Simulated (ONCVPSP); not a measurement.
Building the ONCV potential for Ag (PBEsol, scalar-relativistic).

```json
{
 "Element": "Ag (Z = 47)",
 "Generator": "ONCVPSP 4.0.1",
 "Type": "optimised norm-conserving Vanderbilt (ONCV)",
 "Functional": "PBEsol",
 "Relativity": "scalar-relativistic",
 "Frozen core": "[Kr]",
 "Valence charge": "11",
 "Reference configuration": "4d9 (charge +2)",
 "Partial waves": "s scattering state at 0.3 Ha: rc 1.20 bohr, ncon 3, nbas 7, qcut 6.2 1/bohr, 2 projectors, debl 3.1 Ha; p scattering state at 0.26 Ha: rc 1.35 bohr, ncon 3, nbas 7, qcut 6.5 1/bohr, 2 projectors, debl 2.5 Ha; 4d: rc 1.10 bohr, ncon 4, nbas 8, qcut 8.4 1/bohr, 1 projector",
 "Local potential": "polynomial inside 0.80 bohr (lpopt 5, dvloc0 4 Ha)",
 "Core correction": "polynomial model core, fcfact 0.25"
}
```

All-electron outer shells of the reference configuration (PBEsol, scalar-relativistic, ld1.x):

```
shell  level (eV)  outermost node (bohr)  outermost maximum (bohr)
   4d      -28.89                   0.43                      1.03
```

Does this generation succeed?

No. ONCVPSP 4.0.1 stopped with "ERROR pspot: first pseudo wave function has node, program will stop": the optimised pseudo-wave of the first projector has a node, so the radial equation cannot be inverted for a potential. It happened in the s channel.

The ONCVPSP run behind this lasted 0.33 s of wall time on one thread (processor not recorded).
